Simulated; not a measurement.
HZn, charge +1, singlet, at a GFN2-xTB geometry (such geometries of metal compounds can be far from the true shape); the program with HF/STO-3G.

Starting point, a job that works:

The program was given this input:
Input:
```yaml
crystal:
  periodic: [false, false, false]
  atoms:
    - {symbol: Zn, position_ang: [-0.00000000, -0.00000000, -0.04856787]}
    - {symbol: H, position_ang: [0.00000000, 0.00000000, 1.45703598]}
basis:
  gaussian:
    orbitals: STO-3G
hamiltonian:
  xc: hf
total_charge: 1
```

It converges to -1757.65984 Eh.

Edit:
Input:
```diff
   gaussian:
-    orbitals: STO-3G
+  orbitals: STO-3G
 hamiltonian:
```

Problem. What happens when this is run?

Solution. The block under gaussian lost its indent. The program stops before any SCF cycle: `Error: YAML parse error: error: line 7 column 11: 'gaussian:' is empty; name the basis at 'orbitals', or remove the key`.

Edit:
```diff
   atoms:
-    - {symbol: Zn, position_ang: [-0.00000000, -0.00000000, -0.04856787]}
+    - {symbol: Zn, position: [-0.00000000, -0.00000000, -0.04856787]}
```

Problem. What does the program do after this edit?

Solution. position was typed without its unit. The program stops before any SCF cycle: `Error: invalid value for 'crystal.atoms': an atom of a molecule in open space has symbol and position_ang alone`.

Edit:
```diff
 total_charge: 1
+magnetization: {spin_polarized: true, initial_magnetization: 2}
```

Problem. What does the program do after this edit?

Solution. 2 unpaired electrons were typed, another state of the same parity. The run ends without an error, but with the wrong result: -1757.81356 Eh against -1757.65984 Eh for the correct input (-96.5 kcal/mol). Signs: <S^2> 2.00 in place of 0.00. The triplet lies below the intended singlet here, but that order is a failure of HF in this minimal basis: the real ground state of ZnH+ is the closed-shell singlet.

Edit:
Input:
```diff
   atoms:
-    - {symbol: Zn, position_ang: [-0.00000000, -0.00000000, -0.04856787]}
-    - {symbol: H, position_ang: [0.00000000, 0.00000000, 1.45703598]}
+    - {symbol: Zn, position_ang: [-0.00000000, -0.00000000, -0.09177997]}
+    - {symbol: H, position_ang: [0.00000000, 0.00000000, 2.75339896]}
 basis:
```

Problem. What does the program do after this edit?

Solution. Coordinates in bohr were typed under position_ang. The run ends without an error, but with the wrong result: -1757.42838 Eh against -1757.65984 Eh for the correct input (145.2 kcal/mol).
